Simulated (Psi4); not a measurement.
Here is a job for Psi4.
```
memory 2 GB

molecule {
0 2
C    -1.86322084   -0.26249423    0.81633593
C    -0.98166494    0.83254935    0.38076256
C    -0.16223408    0.47199011   -0.86724929
C     0.79874315   -0.69281539   -0.62707033
C     1.97056503   -0.32541017    0.27536823
H    -2.04954554   -0.44739525    1.85550543
H    -2.40029132   -0.84043383    0.08905334
H    -1.58444871    1.72046316    0.12459824
H    -0.32066128    1.13388378    1.19589314
H    -0.85335877    0.20063816   -1.66841816
H     0.40285723    1.34766018   -1.19473533
H     0.24190779   -1.52052792   -0.18170466
H     1.18863768   -1.02981834   -1.59067616
H     2.65618177   -1.16518317    0.36401183
H     2.51746774    0.52111854   -0.13539365
H     1.62812360   -0.06332318    1.27298319
}

set {
  basis pcseg-1
  reference uhf
  freeze_core true
}

energy('mp2')
print_variables()
```

**Question.** Predict the MP2 correlation energy from MP2/pcseg-1 run with Psi4 1.11.

**Answer.** -0.6987 Eh

**Question.** What nuclear repulsion energy does MP2/pcseg-1 give?

**Answer.** 182.8494 Eh

**Question.** Predict the SCF-reference <S^2> from MP2/pcseg-1.

**Answer.** 0.761

**Question.** What is the computed total energy (MP2/pcseg-1)?

**Answer.** -196.3434 Eh

**Question.** Estimate the number of basis functions that MP2/pcseg-1 returns for this input.

**Answer.** 125

These values belong to the state on which the SCF converged, which isn't shown to be the lowest.

**Question.** Roughly what does it cost on one core?

**Answer.** roughly 11 core-seconds.
